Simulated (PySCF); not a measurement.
PySCF input file for CClF₂, SMILES F[C](F)Cl, multiplicity 2, PBE/def2-TZVPD. Coordinates come from a PBE0-D3(BJ)/def2-TZVP optimisation. The isomer is the one that the SMILES or the coordinates give; other isomers of the formula were not compared.

```python
import numpy as np
from pyscf import gto, scf, dft, lo
from pyscf.data import radii
from pyscf.prop.polarizability import uks as pol

mol = gto.M(
    atom='''
    F    -1.05283865    0.07807887    1.08039746
    C    -0.41982489   -0.32235034   -0.00000000
    F    -1.05283865    0.07807887   -1.08039746
    Cl    1.26294383    0.03109896    0.00000000
    ''',
    basis='def2-TZVPD',
    charge=0,
    spin=1,
    max_memory=1600,
    verbose=4,
)
mf = dft.UKS(mol, xc='pbe').density_fit(auxbasis='def2-universal-jkfit')
mf.grids.level = 3
mf.conv_tol = 1e-10
mf.max_cycle = 100
mf.kernel()
fine, coarse = mf.grids, dft.Grids(mol).set(level=1).build(with_non0tab=True)
for _ in range(3):  # follow internal instabilities
    mf.grids = coarse
    mo, _, stable, _ = mf.stability(return_status=True, nroots=4)
    mf.grids = fine
    if stable:
        break
    mf.kernel(mf.make_rdm1(mo, mf.mo_occ))
mf.analyze()

# [left out here: the lines that compute and print the populations, bond orders and multipoles]
```

Output:

```
[...]
spin_pop of  1 C 3dyz     -0.00018
spin_pop of  1 C 3dz^2     0.00065
spin_pop of  1 C 3dxz     -0.00002
spin_pop of  1 C 3dx2-y2    0.00029
spin_pop of  1 C 4dxy      0.00009
spin_pop of  1 C 4dyz      0.00001
spin_pop of  1 C 4dz^2     0.00013
spin_pop of  1 C 4dxz      0.00001
spin_pop of  1 C 4dx2-y2    0.00048
spin_pop of  1 C 5dxy      0.00006
spin_pop of  1 C 5dyz      0.00001
spin_pop of  1 C 5dz^2     0.00010
spin_pop of  1 C 5dxz      0.00000
spin_pop of  1 C 5dx2-y2    0.00052
spin_pop of  1 C 4f-3      0.00003
spin_pop of  1 C 4f-2     -0.00000
spin_pop of  1 C 4f-1     -0.00004
spin_pop of  1 C 4f+0     -0.00004
spin_pop of  1 C 4f+1      0.00005
spin_pop of  1 C 4f+2     -0.00008
spin_pop of  1 C 4f+3     -0.00015
spin_pop of  2 F 1s       -0.00000
spin_pop of  2 F 2s        0.00185
spin_pop of  2 F 3s        0.00051
spin_pop of  2 F 4s        0.00053
spin_pop of  2 F 5s        0.00062
spin_pop of  2 F 6s        0.00037
spin_pop of  2 F 2px      -0.00247
spin_pop of  2 F 2py       0.07732
spin_pop of  2 F 2pz      -0.00467
spin_pop of  2 F 3px       0.00008
spin_pop of  2 F 3py       0.00106
spin_pop of  2 F 3pz       0.00015
spin_pop of  2 F 4px       0.00003
spin_pop of  2 F 4py       0.00010
spin_pop of  2 F 4pz       0.00015
spin_pop of  2 F 5px       0.00003
spin_pop of  2 F 5py       0.00014
spin_pop of  2 F 5pz       0.00009
spin_pop of  2 F 3dxy     -0.00003
spin_pop of  2 F 3dyz     -0.00009
spin_pop of  2 F 3dz^2     0.00003
spin_pop of  2 F 3dxz      0.00004
spin_pop of  2 F 3dx2-y2    0.00007
spin_pop of  2 F 4dxy     -0.00001
spin_pop of  2 F 4dyz     -0.00001
spin_pop of  2 F 4dz^2     0.00005
spin_pop of  2 F 4dxz      0.00004
spin_pop of  2 F 4dx2-y2    0.00010
spin_pop of  2 F 5dxy      0.00000
spin_pop of  2 F 5dyz      0.00000
spin_pop of  2 F 5dz^2     0.00005
spin_pop of  2 F 5dxz      0.00002
spin_pop of  2 F 5dx2-y2    0.00015
spin_pop of  2 F 4f-3     -0.00000
spin_pop of  2 F 4f-2      0.00000
spin_pop of  2 F 4f-1      0.00000
spin_pop of  2 F 4f+0     -0.00000
spin_pop of  2 F 4f+1      0.00000
spin_pop of  2 F 4f+2      0.00000
spin_pop of  2 F 4f+3     -0.00000
spin_pop of  3 Cl 1s       -0.00000
spin_pop of  3 Cl 2s        0.00000
spin_pop of  3 Cl 3s        0.00114
spin_pop of  3 Cl 4s        0.00130
spin_pop of  3 Cl 5s        0.00078
spin_pop of  3 Cl 6s        0.00034
spin_pop of  3 Cl 2px       0.00000
spin_pop of  3 Cl 2py       0.00000
spin_pop of  3 Cl 2pz      -0.00000
spin_pop of  3 Cl 3px       0.00802
spin_pop of  3 Cl 3py       0.09450
spin_pop of  3 Cl 3pz      -0.00107
spin_pop of  3 Cl 4px       0.00039
spin_pop of  3 Cl 4py       0.00083
spin_pop of  3 Cl 4pz       0.00006
spin_pop of  3 Cl 5px       0.00024
spin_pop of  3 Cl 5py       0.00001
spin_pop of  3 Cl 5pz      -0.00000
spin_pop of  3 Cl 6px       0.00003
spin_pop of  3 Cl 6py       0.00002
spin_pop of  3 Cl 6pz      -0.00000
spin_pop of  3 Cl 7px       0.00001
spin_pop of  3 Cl 7py      -0.00000
spin_pop of  3 Cl 7pz       0.00000
spin_pop of  3 Cl 3dxy      0.00206
spin_pop of  3 Cl 3dyz      0.00001
spin_pop of  3 Cl 3dz^2    -0.00000
spin_pop of  3 Cl 3dxz     -0.00006
spin_pop of  3 Cl 3dx2-y2    0.00049
spin_pop of  3 Cl 4dxy      0.00006
spin_pop of  3 Cl 4dyz     -0.00001
spin_pop of  3 Cl 4dz^2     0.00004
spin_pop of  3 Cl 4dxz      0.00002
spin_pop of  3 Cl 4dx2-y2    0.00002
spin_pop of  3 Cl 5dxy      0.00017
spin_pop of  3 Cl 5dyz     -0.00000
spin_pop of  3 Cl 5dz^2     0.00012
spin_pop of  3 Cl 5dxz     -0.00000
spin_pop of  3 Cl 5dx2-y2    0.00001
spin_pop of  3 Cl 4f-3     -0.00002
spin_pop of  3 Cl 4f-2      0.00001
spin_pop of  3 Cl 4f-1      0.00001
spin_pop of  3 Cl 4f+0      0.00001
spin_pop of  3 Cl 4f+1      0.00003
spin_pop of  3 Cl 4f+2     -0.00001
spin_pop of  3 Cl 4f+3      0.00006
 ** Mulliken Spin Density (per atom)  **
spin density of  0 F =      0.07631
spin density of  1 C =      0.73776
spin density of  2 F =      0.07631
spin density of  3 Cl =      0.10962
 ** Mulliken pop alpha/beta on meta-lowdin orthogonal AOs **
 ** Mulliken pop       alpha | beta **
pop of  0 F 1s        0.99998 | 0.99998
pop of  0 F 2s        0.91436 | 0.91251
pop of  0 F 3s        0.00276 | 0.00225
pop of  0 F 4s        0.00088 | 0.00034
pop of  0 F 5s        0.00079 | 0.00017
pop of  0 F 6s        0.00056 | 0.00019
pop of  0 F 2px       0.90939 | 0.91186
pop of  0 F 2py       0.96157 | 0.88425
pop of  0 F 2pz       0.83209 | 0.83676
pop of  0 F 3px       0.00174 | 0.00166
pop of  0 F 3py       0.00180 | 0.00074
pop of  0 F 3pz       0.00122 | 0.00107
pop of  0 F 4px       0.00020 | 0.00017
pop of  0 F 4py       0.00029 | 0.00019
pop of  0 F 4pz       0.00033 | 0.00019
pop of  0 F 5px       0.00022 | 0.00020
pop of  0 F 5py       0.00031 | 0.00017
pop of  0 F 5pz       0.00030 | 0.00021
pop of  0 F 3dxy      0.00038 | 0.00041
pop of  0 F 3dyz      0.00091 | 0.00100
pop of  0 F 3dz^2     0.00140 | 0.00136
pop of  0 F 3dxz      0.00166 | 0.00162
pop of  0 F 3dx2-y2    0.00041 | 0.00034
pop of  0 F 4dxy      0.00011 | 0.00012
pop of  0 F 4dyz      0.00020 | 0.00020
pop of  0 F 4dz^2     0.00038 | 0.00033
pop of  0 F 4dxz      0.00046 | 0.00041
pop of  0 F 4dx2-y2    0.00021 | 0.00012
pop of  0 F 5dxy      0.00009 | 0.00008
pop of  0 F 5dyz      0.00011 | 0.00011
pop of  0 F 5dz^2     0.00019 | 0.00015
pop of  0 F 5dxz      0.00014 | 0.00012
pop of  0 F 5dx2-y2    0.00022 | 0.00006
pop of  0 F 4f-3      0.00001 | 0.00001
pop of  0 F 4f-2      0.00004 | 0.00004
pop of  0 F 4f-1      0.00004 | 0.00004
pop of  0 F 4f+0      0.00004 | 0.00004
pop of  0 F 4f+1      0.00008 | 0.00008
pop of  0 F 4f+2      0.00003 | 0.00003
pop of  0 F 4f+3      0.00000 | 0.00001
pop of  1 C 1s        0.99993 | 0.99994
pop of  1 C 2s        0.61982 | 0.42424
pop of  1 C 3s        0.00952 | 0.00459
pop of  1 C 4s        0.00055 | 0.00049
pop of  1 C 5s        0.00022 | 0.00014
pop of  1 C 6s        0.00026 | 0.00010
pop of  1 C 2px       0.40405 | 0.39143
pop of  1 C 2py       0.77608 | 0.26253
pop of  1 C 2pz       0.33470 | 0.32680
pop of  1 C 3px       0.00488 | 0.00479
pop of  1 C 3py       0.00204 | 0.00131
pop of  1 C 3pz       0.00551 | 0.00538
pop of  1 C 4px       0.00055 | 0.00056
pop of  1 C 4py       0.00026 | 0.00023
pop of  1 C 4pz       0.00085 | 0.00084
pop of  1 C 3dxy      0.00258 | 0.00261
pop of  1 C 3dyz      0.00244 | 0.00261
pop of  1 C 3dz^2     0.00319 | 0.00255
pop of  1 C 3dxz      0.00212 | 0.00214
pop of  1 C 3dx2-y2    0.00321 | 0.00292
pop of  1 C 4dxy      0.00017 | 0.00008
pop of  1 C 4dyz      0.00004 | 0.00002
pop of  1 C 4dz^2     0.00034 | 0.00020
pop of  1 C 4dxz      0.00021 | 0.00020
pop of  1 C 4dx2-y2    0.00061 | 0.00013
pop of  1 C 5dxy      0.00018 | 0.00012
pop of  1 C 5dyz      0.00012 | 0.00010
pop of  1 C 5dz^2     0.00025 | 0.00014
pop of  1 C 5dxz      0.00024 | 0.00023
pop of  1 C 5dx2-y2    0.00064 | 0.00013
pop of  1 C 4f-3      0.00032 | 0.00029
pop of  1 C 4f-2      0.00003 | 0.00003
pop of  1 C 4f-1      0.00015 | 0.00019
pop of  1 C 4f+0      0.00021 | 0.00026
pop of  1 C 4f+1      0.00050 | 0.00045
pop of  1 C 4f+2      0.00018 | 0.00026
pop of  1 C 4f+3      0.00032 | 0.00046
pop of  2 F 1s        0.99998 | 0.99998
pop of  2 F 2s        0.91436 | 0.91251
pop of  2 F 3s        0.00276 | 0.00225
pop of  2 F 4s        0.00088 | 0.00034
pop of  2 F 5s        0.00079 | 0.00017
pop of  2 F 6s        0.00056 | 0.00019
pop of  2 F 2px       0.90939 | 0.91186
pop of  2 F 2py       0.96157 | 0.88425
pop of  2 F 2pz       0.83209 | 0.83676
pop of  2 F 3px       0.00174 | 0.00166
pop of  2 F 3py       0.00180 | 0.00074
pop of  2 F 3pz       0.00122 | 0.00107
pop of  2 F 4px       0.00020 | 0.00017
pop of  2 F 4py       0.00029 | 0.00019
pop of  2 F 4pz       0.00033 | 0.00019
pop of  2 F 5px       0.00022 | 0.00020
pop of  2 F 5py       0.00031 | 0.00017
pop of  2 F 5pz       0.00030 | 0.00021
pop of  2 F 3dxy      0.00038 | 0.00041
pop of  2 F 3dyz      0.00091 | 0.00100
pop of  2 F 3dz^2     0.00140 | 0.00136
pop of  2 F 3dxz      0.00166 | 0.00162
pop of  2 F 3dx2-y2    0.00041 | 0.00034
pop of  2 F 4dxy      0.00011 | 0.00012
pop of  2 F 4dyz      0.00020 | 0.00020
pop of  2 F 4dz^2     0.00038 | 0.00033
pop of  2 F 4dxz      0.00046 | 0.00041
pop of  2 F 4dx2-y2    0.00021 | 0.00012
pop of  2 F 5dxy      0.00009 | 0.00008
pop of  2 F 5dyz      0.00011 | 0.00011
pop of  2 F 5dz^2     0.00019 | 0.00015
pop of  2 F 5dxz      0.00014 | 0.00012
pop of  2 F 5dx2-y2    0.00022 | 0.00006
pop of  2 F 4f-3      0.00001 | 0.00001
pop of  2 F 4f-2      0.00004 | 0.00004
pop of  2 F 4f-1      0.00004 | 0.00004
pop of  2 F 4f+0      0.00004 | 0.00004
pop of  2 F 4f+1      0.00008 | 0.00008
pop of  2 F 4f+2      0.00003 | 0.00003
pop of  2 F 4f+3      0.00000 | 0.00001
pop of  3 Cl 1s        0.99999 | 0.99999
pop of  3 Cl 2s        0.99981 | 0.99981
pop of  3 Cl 3s        0.93477 | 0.93363
pop of  3 Cl 4s        0.00315 | 0.00185
pop of  3 Cl 5s        0.00105 | 0.00027
pop of  3 Cl 6s        0.00047 | 0.00013
pop of  3 Cl 2px       0.99993 | 0.99993
pop of  3 Cl 2py       0.99995 | 0.99994
pop of  3 Cl 2pz       0.99995 | 0.99995
pop of  3 Cl 3px       0.64409 | 0.63607
pop of  3 Cl 3py       0.97690 | 0.88239
pop of  3 Cl 3pz       0.96913 | 0.97019
pop of  3 Cl 4px       0.00348 | 0.00308
pop of  3 Cl 4py       0.00172 | 0.00088
pop of  3 Cl 4pz       0.00115 | 0.00109
pop of  3 Cl 5px       0.00059 | 0.00035
pop of  3 Cl 5py       0.00010 | 0.00009
pop of  3 Cl 5pz       0.00006 | 0.00006
pop of  3 Cl 6px       0.00010 | 0.00006
pop of  3 Cl 6py       0.00007 | 0.00005
pop of  3 Cl 6pz       0.00007 | 0.00007
pop of  3 Cl 7px       0.00007 | 0.00006
pop of  3 Cl 7py       0.00002 | 0.00002
pop of  3 Cl 7pz       0.00002 | 0.00002
pop of  3 Cl 3dxy      0.00467 | 0.00261
pop of  3 Cl 3dyz      0.00012 | 0.00011
pop of  3 Cl 3dz^2     0.00156 | 0.00156
pop of  3 Cl 3dxz      0.00140 | 0.00146
pop of  3 Cl 3dx2-y2    0.00392 | 0.00343
pop of  3 Cl 4dxy      0.00018 | 0.00012
pop of  3 Cl 4dyz      0.00004 | 0.00005
pop of  3 Cl 4dz^2     0.00006 | 0.00002
pop of  3 Cl 4dxz      0.00054 | 0.00052
pop of  3 Cl 4dx2-y2    0.00013 | 0.00011
pop of  3 Cl 5dxy      0.00027 | 0.00010
pop of  3 Cl 5dyz      0.00002 | 0.00002
pop of  3 Cl 5dz^2     0.00019 | 0.00007
pop of  3 Cl 5dxz      0.00021 | 0.00022
pop of  3 Cl 5dx2-y2    0.00019 | 0.00017
pop of  3 Cl 4f-3      0.00017 | 0.00019
pop of  3 Cl 4f-2      0.00003 | 0.00002
pop of  3 Cl 4f-1      0.00002 | 0.00001
pop of  3 Cl 4f+0      0.00007 | 0.00006
pop of  3 Cl 4f+1      0.00019 | 0.00016
pop of  3 Cl 4f+2      0.00008 | 0.00010
pop of  3 Cl 4f+3      0.00028 | 0.00022
In total            21.00000 | 20.00000
 [note: PySCF takes these on meta-Lowdin orbitals]
 ** Mulliken atomic charges   ( Nelec_alpha | Nelec_beta ) **
charge of  0F =     -0.19547  (     4.63589      4.55958 )
charge of  1C =      0.38327  (     3.17725      2.43949 )
charge of  2F =     -0.19547  (     4.63589      4.55958 )
charge of  3Cl =      0.00767  (     8.55098      8.44135 )
Dipole moment(X, Y, Z, Debye):  0.27215, -0.04039, -0.00000
Mulliken charges [-0.1178  0.3594 -0.1178 -0.1239] spin [0.0633 0.7594 0.0633 0.1139]
lowdin charges [ 0.0706 -0.8325  0.0706  0.6913] spin [0.1286 0.582  0.1286 0.1608]
meta_lowdin charges [-0.1955  0.3833 -0.1955  0.0077] spin [0.0763 0.7378 0.0763 0.1096]
bond order F1-C2: Mayer 1.105, Wiberg (Lowdin) 2.175
bond order F1-F3: Mayer 0.016, Wiberg (Lowdin) 0.403
bond order C2-F3: Mayer 1.105, Wiberg (Lowdin) 2.175
bond order F1-Cl4: Mayer 0.052, Wiberg (Lowdin) 0.394
bond order C2-Cl4: Mayer 1.097, Wiberg (Lowdin) 2.175
bond order F3-Cl4: Mayer 0.052, Wiberg (Lowdin) 0.394
dipole / D [ 0.2722 -0.0404 -0.    ] traceless quadrupole (Buckingham) / D A [[ 0.9834  0.5109  0.    ]
 [ 0.5109  0.1509  0.    ]
 [ 0.      0.     -1.1343]]
ESP charges [-0.0246  0.0412 -0.0246  0.008 ]
Isotropic polarizability 32.3866534952
Polarizability anisotropy 12.4970417661
```

Self-consistency was reached.

The plain Löwdin populations and the Wiberg indices built on them are distorted by the large, diffuse basis: the negative carbon (−0.83) and the indices of 2.175 do not describe the bonding. The Mayer orders, about 1.1, show three single bonds.

The polarizabilities are in bohr³. The printed anisotropy uses only the diagonal elements of the tensor in these axes; it leaves out the xy element (1.65 bohr³) and so is slightly below the full anisotropy.

Cost: about 2.9 core-minutes (a rough figure).
